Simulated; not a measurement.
Spin states of MnH, started linear. Each multiplicity (1, 3, 5, 7) was relaxed separately from this start (or a copy with other small noise):

```xyz
2

Mn    -0.0083    -0.0027    -0.8479
H      0.0083     0.0027     0.8479
```

Charge 0. Energies are electronic, without zero-point terms. Only these multiplicities were tried. The multiplicity alone is fixed; the spatial state is the one that the search reached.

Results with r2SCAN/def2-TZVP (unrestricted):

```json
[
 {"state": "broken-symmetry M_S = 0 state", "ΔE (kcal/mol)": "47.4", "<S²>": "1.98", "point group": "C∞v", "bonding": "same bonds", "Hessian": "minimum"},
 {"state": "triplet", "ΔE (kcal/mol)": "42.3", "<S²>": "3.02", "point group": "C∞v", "bonding": "same bonds", "Hessian": "minimum"},
 {"state": "quintet", "ΔE (kcal/mol)": "5.5", "<S²>": "6.44", "point group": "C∞v", "bonding": "same bonds", "Hessian": "minimum"},
 {"state": "septet", "ΔE (kcal/mol)": "0.0", "<S²>": "12.01", "point group": "C∞v", "bonding": "same bonds", "Hessian": "minimum"}
]
```

- broken-symmetry M_S = 0 state: Bonds (Å): Mn1–H2 1.563.
- triplet: Bonds (Å): Mn1–H2 1.557.
- quintet: Bonds (Å): Mn1–H2 1.604.
- septet: Bonds (Å): Mn1–H2 1.721.

broken-symmetry M_S = 0 state: With <S²> = 1.98, this M_S = 0 solution mixes singlet and higher spin states and is not a pure singlet.
triplet: <S²> is 3.02 against 2.00 for a pure state, so the energy is that of a mixture of spin states.
quintet: <S²> is 6.44 against 6.00 for a pure state, so the energy is that of a mixture of spin states.
